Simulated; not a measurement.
The numbers below are computed, except where a source is named.
Po40+, 44 electrons, occupied as [Kr] 4d8 (the NIST ground configuration). Code: a radial shooting solver on a logarithmic mesh with Libxc functionals. Model: scalar-relativistic Kohn-Sham, PBE, spin-polarised, spherical densities, finite nucleus; open shells are filled with parallel spins first (spin-orbit coupling, left out, can overturn this in heavy ions); Fermi nuclear charge, rms radius 5.5628 fm.

Radial electron density D(r) = 4 pi r^2 rho(r):

```
   r/bohr * D(r) (the largest magnitude, 159, reaches the edge; | marks zero)
 0.001463 |       *
  0.00189 |          *
 0.002442 |              *
 0.003154 |                   *
 0.004074 |                         *
 0.005221 |                               *
 0.006744 |                                    *
 0.008711 |                                       *
  0.01125 |                                        *
  0.01454 |                                     *
  0.01878 |                                   *
  0.02426 |                                     *
  0.03133 |                                            *
  0.04047 |                                                    *
  0.05228 |                                                      *
  0.06753 |                                               *
  0.08724 |                                          *
   0.1127 |                                                *
   0.1456 |                                                *
    0.188 |                                *
   0.2429 |                    *
   0.3113 |                      *
   0.4021 |                 *
   0.5194 |      *
   0.6709 |*
   0.8667 *
    1.119 *
```

D(r) has 4 maxima, at r = 0.0101, 0.0479, 0.130, 0.327 bohr, and minima at 0.0199, 0.0859, 0.255 bohr, inside which lie 1.87, 11.04, 29.13 electrons.

The calculation behind this took 0.21 s of wall time on one thread (processor not recorded).
